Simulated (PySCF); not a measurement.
H5B3N3, charge +1, singlet, geometry from GFN2-xTB (a state made from the parent by changing its charge), with bond 10-5 at 1.4 times its length; CASSCF(8,6)/6-31G (PySCF).

PySCF was given this input:
```python
from pyscf import gto, scf, mcscf
import numpy

mol = gto.M(
    atom='''
B    -0.41023701    1.19426568   -0.10149957
N    -1.44459848    0.37702435    0.10344525
B    -0.97117484   -1.01227288    0.22191269
N     0.41833618   -1.21784367    0.10350344
B     1.39705654   -0.22753701   -0.11654235
N     0.91679554    1.15949459   -0.23403262
H    -2.43314130    0.56327865    0.18286967
H    -1.74987668   -1.85479490    0.40356121
H     0.74637276   -2.17281071    0.18466524
H     2.99196297   -0.51733819   -0.24597306
H     1.58841365    1.89585892   -0.39186958
''',
    basis='6-31g',
    charge=1,
    verbose=4,
)

mf = scf.RHF(mol)
mf.kernel()
mc = mcscf.CASSCF(mf, 6, 8)
mc.fix_spin_(ss=0.0)
mc.kernel()
occ = numpy.linalg.eigvalsh(mc.fcisolver.make_rdm1(mc.ci, mc.ncas, mc.nelecas))[::-1]
ss = mc.fcisolver.spin_square(mc.ci, mc.ncas, mc.nelecas)[0]
print('natural occupations', occ.round(4), ' <S^2>', round(ss, 4))
```

Write the output that PySCF gives for this input, abridged.


```
PySCF version 2.14.0

[INPUT] verbose = 4
[INPUT] num. atoms = 11
[INPUT] num. electrons = 40
[INPUT] charge = 1
[INPUT] spin (= nelec alpha-beta = 2S) = 0
[INPUT] symmetry False subgroup None
[INPUT] Mole.unit = angstrom
[INPUT] Symbol           X                Y                Z      unit          X                Y                Z       unit  Magmom
[...]
nuclear repulsion = 190.538360090837
number of shells = 40
number of NR pGTOs = 152
number of NR cGTOs = 64
basis = 6-31g
ecp = {}

******** <class 'pyscf.scf.hf.RHF'> ********
method = RHF
initial guess = minao
damping factor = 0
level_shift factor = 0
DIIS = <class 'pyscf.scf.diis.CDIIS'>
diis_start_cycle = 1
diis_space = 8
diis_damp = 0
SCF conv_tol = 1e-09
SCF conv_tol_grad = None
SCF max_cycles = 50
direct_scf = True
direct_scf_tol = 1e-13
Set gradient conv threshold to 3.16228e-05
Initial guess from minao.
init E= -241.939826948175
[...]
cycle= 1 E= -240.041231003828  delta_E=  1.9  |g|= 0.456  |ddm|= 3.15
[...]
cycle= 2 E= -240.127001379922  delta_E= -0.0858  |g|= 0.109  |ddm|= 0.789
[...]
cycle= 3 E= -240.132201289729  delta_E= -0.0052  |g|= 0.0376  |ddm|= 0.191
[...]
cycle= 4 E= -240.132728263725  delta_E= -0.000527  |g|= 0.0124  |ddm|= 0.0553
[...]
cycle= 5 E= -240.132785274938  delta_E= -5.7e-05  |g|= 0.00306  |ddm|= 0.0145
[...]
cycle= 6 E= -240.132793135892  delta_E= -7.86e-06  |g|= 0.000794  |ddm|= 0.00693
[...]
cycle= 7 E= -240.13279370147  delta_E= -5.66e-07  |g|= 0.000294  |ddm|= 0.00173
[...]
cycle= 8 E= -240.132793751649  delta_E= -5.02e-08  |g|= 8.61e-05  |ddm|= 0.000524
[...]
cycle= 9 E= -240.132793755644  delta_E= -4e-09  |g|= 2.38e-05  |ddm|= 0.000157
[...]
cycle= 10 E= -240.132793755983  delta_E= -3.38e-10  |g|= 7.76e-06  |ddm|= 4.32e-05
[...]
Extra cycle  E= -240.132793756016  delta_E= -3.35e-11  |g|= 3.27e-06  |ddm|= 1.08e-05
converged SCF energy = -240.132793756016

******** <class 'pyscf.mcscf.mc1step.CASSCF'> ********
CAS (4e+4e, 6o), ncore = 16, nvir = 42
max_cycle_macro = 50
max_cycle_micro = 4
conv_tol = 1e-07
conv_tol_grad = None
orbital rotation max_stepsize = 0.02
orbital rotation threshold for CI restart = 0.01
augmented hessian ah_max_cycle = 30
augmented hessian ah_conv_tol = 1e-12
augmented hessian ah_linear dependence = 1e-14
augmented hessian ah_level shift = 1e-08
augmented hessian ah_start_tol = 2.5
augmented hessian ah_start_cycle = 3
augmented hessian ah_grad_trust_region = 3
kf_trust_region = 3
kf_interval = 4
ci_response_space = 4
ci_grad_trust_region = 3
with_dep4 0
natorb = False
canonicalization = True
sorting_mo_energy = False
ao2mo_level = 2
internal_rotation = False
******** <class 'pyscf.fci.addons.SpinPenaltyFCISolver'> ********
max. cycles = 50
conv_tol = 1e-08
davidson only = True
linear dependence = 1e-12
level shift = 0.001
max iter space = 12
nroots = 1
pspace_size = 400
spin = None
CASCI E = -240.134974551057  S^2 = 0.0000000
Set conv_tol_grad to 0.000316228
macro iter   1 ( 21 JK    4 micro), CASSCF E = -240.136897366470  dE = -1.92281541e-03  S^2 = 0.0000000
               |grad[o]|=0.00548  |grad[c]|=0.0109  |ddm|=0.0296  |maxRot[o]|=0.242
macro iter   2 ( 21 JK    4 micro), CASSCF E = -240.144628614811  dE = -7.73124834e-03  S^2 = 0.0000000
               |grad[o]|=0.0102  |grad[c]|=0.0696  |ddm|=0.0658  |maxRot[o]|=0.232
macro iter   3 ( 21 JK    4 micro), CASSCF E = -240.162700993126  dE = -1.80723783e-02  S^2 = 0.0000000
               |grad[o]|=0.0219  |grad[c]|=0.0152  |ddm|=0.078  |maxRot[o]|=0.181
macro iter   4 ( 21 JK    4 micro), CASSCF E = -240.173103078129  dE = -1.04020850e-02  S^2 = 0.0000000
               |grad[o]|=0.0232  |grad[c]|=0.0118  |ddm|=0.0405  |maxRot[o]|=0.207
macro iter   5 ( 21 JK    4 micro), CASSCF E = -240.175039247106  dE = -1.93616898e-03  S^2 = 0.0000000
               |grad[o]|=0.0174  |grad[c]|=0.0422  |ddm|=0.00622  |maxRot[o]|= 0.22
macro iter   6 ( 21 JK    4 micro), CASSCF E = -240.175593515339  dE = -5.54268233e-04  S^2 = 0.0000000
               |grad[o]|=0.0129  |grad[c]|=0.0229  |ddm|=0.00513  |maxRot[o]|= 0.18
macro iter   7 ( 21 JK    4 micro), CASSCF E = -240.175715554826  dE = -1.22039487e-04  S^2 = 0.0000000
               |grad[o]|=0.0099  |grad[c]|=0.0025  |ddm|=0.00267  |maxRot[o]|=0.104
macro iter   8 ( 21 JK    4 micro), CASSCF E = -240.175818034845  dE = -1.02480019e-04  S^2 = 0.0000000
               |grad[o]|=0.00665  |grad[c]|=0.00466  |ddm|=0.000979  |maxRot[o]|=0.153
macro iter   9 ( 17 JK    4 micro), CASSCF E = -240.175904611573  dE = -8.65767276e-05  S^2 = 0.0000000
               |grad[o]|=0.00438  |grad[c]|=0.00589  |ddm|=0.000924  |maxRot[o]|=0.0873
macro iter  10 ( 21 JK    4 micro), CASSCF E = -240.175967185321  dE = -6.25737485e-05  S^2 = 0.0000000
               |grad[o]|=0.00304  |grad[c]|=0.00416  |ddm|=0.000675  |maxRot[o]|=0.0935
macro iter  11 (  7 JK    2 micro), CASSCF E = -240.176011385424  dE = -4.42001026e-05  S^2 = 0.0000000
               |grad[o]|=0.00187  |grad[c]|=0.000554  |ddm|=0.000675  |maxRot[o]|=0.0699
macro iter  12 (  7 JK    2 micro), CASSCF E = -240.176046129915  dE = -3.47444909e-05  S^2 = 0.0000000
               |grad[o]|=0.00148  |grad[c]|=0.00131  |ddm|=0.000448  |maxRot[o]|=0.0699
macro iter  13 (  7 JK    2 micro), CASSCF E = -240.176071778063  dE = -2.56481484e-05  S^2 = 0.0000000
               |grad[o]|=0.00116  |grad[c]|=0.002  |ddm|=0.000338  |maxRot[o]|=0.0699
macro iter  14 (  7 JK    2 micro), CASSCF E = -240.176087446435  dE = -1.56683716e-05  S^2 = 0.0000000
               |grad[o]|=0.000848  |grad[c]|=0.00255  |ddm|=0.000296  |maxRot[o]|=0.0699
macro iter  15 (  6 JK    2 micro), CASSCF E = -240.176092044299  dE = -4.59786440e-06  S^2 = 0.0000000
               |grad[o]|=0.000512  |grad[c]|=0.0015  |ddm|=0.00027  |maxRot[o]|= 0.05
macro iter  16 (  6 JK    2 micro), CASSCF E = -240.176092226818  dE = -1.82518789e-07  S^2 = 0.0000000
               |grad[o]|=0.000232  |grad[c]|=0.000401  |ddm|=0.000299  |maxRot[o]|=0.0104
macro iter  17 (  8 JK    2 micro), CASSCF E = -240.176092337435  dE = -1.10617265e-07  S^2 = 0.0000000
               |grad[o]|=0.000371  |grad[c]|=6.75e-05  |ddm|=6.1e-05  |maxRot[o]|=0.00229
macro iter  18 (  3 JK    1 micro), CASSCF E = -240.176092339947  dE = -2.51213805e-09  S^2 = 0.0000000
               |grad[o]|=3.84e-05  |grad[c]|=2.37e-05  |ddm|=1.42e-05  |maxRot[o]|=0.000621
1-step CASSCF converged in  18 macro (257 JK  55 micro) steps
CASSCF canonicalization
Density matrix diagonal elements [1.99876563 1.98006869 1.99339857 1.98172032 0.01949599 0.02655079]
CASSCF energy = -240.176092339947
CASCI E = -240.176092339947  E(CI) = -19.0102202212751  S^2 = 0.0000000
natural occupations [1.9996 1.9995 1.9814 1.9749 0.0256 0.0191]  <S^2> 0.0
```
